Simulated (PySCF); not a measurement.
C3H5N2, charge +1, singlet, geometry from GFN2-xTB. Base run: DF-HF/pcseg-1 (PySCF).

Here is a job for PySCF.
```python
from pyscf import gto, scf

mol = gto.M(
    atom='''
C     0.079469   -1.164788    0.150225
C    -1.064919   -0.482999   -0.135177
N    -0.726419    0.833101   -0.227882
C     0.576465    0.963916   -0.008803
N     1.079457   -0.242781    0.222491
H     0.239897   -2.213295    0.301442
H    -2.065716   -0.839686   -0.273562
H    -1.369872    1.588098   -0.431726
H     1.127680    1.885611   -0.017220
H     2.050660   -0.449742    0.421330
''',
    basis='pcseg-1',
    charge=1,
    spin=0,
    verbose=4,
)

mf = scf.RHF(mol)
mf = mf.density_fit(auxbasis='def2-universal-jkfit')
mf.kernel()
```

Each row names what was changed in the base input (with any setting that the change needs).

```json
[
 {"change": "base", "ΔE vs base (µEh)": "0.0", "SCF cycles": "11"},
 {"change": "conv_tol = 1e-11", "ΔE vs base (µEh)": "0.0", "SCF cycles": "12"},
 {"change": "init_guess = 1e", "ΔE vs base (µEh)": "0.0", "SCF cycles": "14"},
 {"change": "init_guess = huckel", "ΔE vs base (µEh)": "0.0", "SCF cycles": "10"},
 {"change": "diis_space = 20", "ΔE vs base (µEh)": "0.0", "SCF cycles": "11"},
 {"change": "damp = 0.5; diis_start_cycle = 5", "ΔE vs base (µEh)": "0.0", "SCF cycles": "12"},
 {"change": "solver = newton; init_guess = 1e", "ΔE vs base (µEh)": "0.0", "SCF cycles": "-"},
 {"change": "init_guess = mod_huckel", "ΔE vs base (µEh)": "0.0", "SCF cycles": "11"},
 {"change": "conv_tol = 1e-6", "ΔE vs base (µEh)": "0.0", "SCF cycles": "8"},
 {"change": "diis_space = 2", "ΔE vs base (µEh)": "0.0", "SCF cycles": "15"},
 {"change": "DIIS = EDIIS", "ΔE vs base (µEh)": "0.0", "SCF cycles": "35"},
 {"change": "diis = off; damp = 0.3 (with mf.diis_start_cycle = 200; with mf.max_cycle = 150)", "ΔE vs base (µEh)": "0.0", "SCF cycles": "20"},
 {"change": "level_shift = 0.3 (with mf.max_cycle = 100)", "ΔE vs base (µEh)": "0.0", "SCF cycles": "13"}
]
```
